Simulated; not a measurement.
A set of 12 reactions (group exchange), with CCSD(T)/CBS values in kJ/mol:

```tsv
reaction	ΔE
`CC[SiH](F)I` + CH₄ → `CC[SiH](C)F` + HI	96.4
`[BH2][SnH2][CH3]` + `CCOC#N` → `CC[O][SnH2][CH3]` + `BC#N`	-158.8
`N#C[Si](F)(F)F` + `C=CS[Si](F)(F)F` → `F[Si](F)(F)S[Si](F)(F)F` + `C=CC#N`	-69.0
`[SeH][SiH]1BO1` + `[GaH3]` → `[GaH2][SeH]` + `B1O[SiH2]1`	-52.0
`C[Te][GeH3]` + `N[SiH2]F` → `C[Te][SiH](N)F` + GeH₄	9.7
`CC(C)(C)C[Si](C)(F)F` + `CCC` → `CCCCC(C)(C)C` + `C[SiH](F)F`	41.7
`NB(O)C=O` + `CC(N)O` → `NBO` + `CC(O)NC=O`	-41.7
`[F][GeH2][F]` + `C=[C](F)[InH2]` → `[F][GeH2][InH2]` + `C=C(F)F`	71.2
`CC(Cl)CF` + `C=C` → `C=CC(C)Cl` + `CF`	3.8
`C[Te][GeH3]` + `C#C[SiH3]` → `C#C[SiH2][Te]C` + GeH₄	1.6
`C[SiH2]C(N)=O` + CH₃OH → `NC(=O)CO` + `C[SiH3]`	-8.3
`CCCC(C)C(C)C` + `C=CC(C)C` → `C=CC(C)(C)C` + `CCC(C)C(C)C`	-8.0
```

Calculated with an electronic-structure code (gas phase, PBE0-D4/def2-TZVP geometries, no zero-point term in ΔE). CCSD(T)/CBS adds triple-zeta CCSD(T) − MP2 to the extrapolated MP2 energy (def2 sets, frozen cores). This one scheme is used for every species. DFT in def2-TZVPP. B3LYP here is the variant with VWN-RPA as its local correlation; programs differ in this. def2 core potentials past Kr. For Ga, Ge, I, In, Se, Sn, Te outer-core shells are correlated without core-valence functions, which leaves a few kJ/mol of doubt a bond. Scalar relativity is left out up to krypton. One conformer a species, not always the lowest.

**Question.** Give the mean, mean absolute and largest difference (level minus CCSD(T)/CBS, kJ/mol) for: PBE-D4, r2SCAN-D4, PBE0-D4, B3LYP-D4, ωB97X-V, ωB97M-V, PBE0, HF/def2-TZVPP, SCS-MP2/def2-TZVPP, CCSD/def2-TZVPP, CCSD(T)/def2-TZVPP, HF/def2-QZVPP, HF/CBS(def2), CCSD/CBS(def2). (Best estimate.)

**Answer.** Computed: 
```
             level  mean  mean absolute  largest
            PBE-D4  -1.6            9.0    -25.6
         r2SCAN-D4  -2.2            6.7    -16.9
           PBE0-D4  -1.9            8.4    -25.1
          B3LYP-D4  -1.1            5.4    -14.0
           ωB97X-V  -0.8            5.0     13.4
           ωB97M-V  -0.4            4.5    -11.0
              PBE0  -1.4            8.1    -26.2
     HF/def2-TZVPP  -0.1            7.1    -12.7
SCS-MP2/def2-TZVPP   0.5            3.3     10.8
   CCSD/def2-TZVPP   0.1            3.1    -10.1
CCSD(T)/def2-TZVPP   0.0            2.5     -8.6
     HF/def2-QZVPP  -0.1            6.5     11.8
      HF/CBS(def2)  -0.1            6.4     11.8
    CCSD/CBS(def2)   0.1            1.3     -2.4
```

The largest T1 diagnostic in the set is 0.017, for `B1O[SiH2]1` (customary mark 0.02).

CCSD(T)/CBS is a level of theory with its own doubt, and the functionals carry their triple-zeta basis error, so these figures describe this set and don't rank the functionals.

Wall times of runs on species here (2 to 26 atoms): PBE0-D4/def2-TZVPP single point (46 runs), 0.25 to 16 s each on 2 to 6 threads, plus one NVIDIA H100 GPU for 8 of the runs; B97M-V/def2-TZVPP single point (38 runs), 0.9 to 16 s each on 2 to 6 threads, plus one NVIDIA H100 GPU for 6 of the runs; MP2/def2-QZVPP single point (36 runs), 2.8 to 46 s each on 2 to 6 threads, plus one NVIDIA H100 GPU for 10 of the runs; PBE0-D4/def2-TZVP vibrational analysis (33 runs), 1.7 s to 3.9 min each on 2 to 4 threads, plus one NVIDIA H100 GPU for one of the runs. They ran on various AMD EPYC, Arm Neoverse and Intel Xeon processors (where recorded). Some hosts and some GPUs were shared, so the times are rough. The program was a development build.
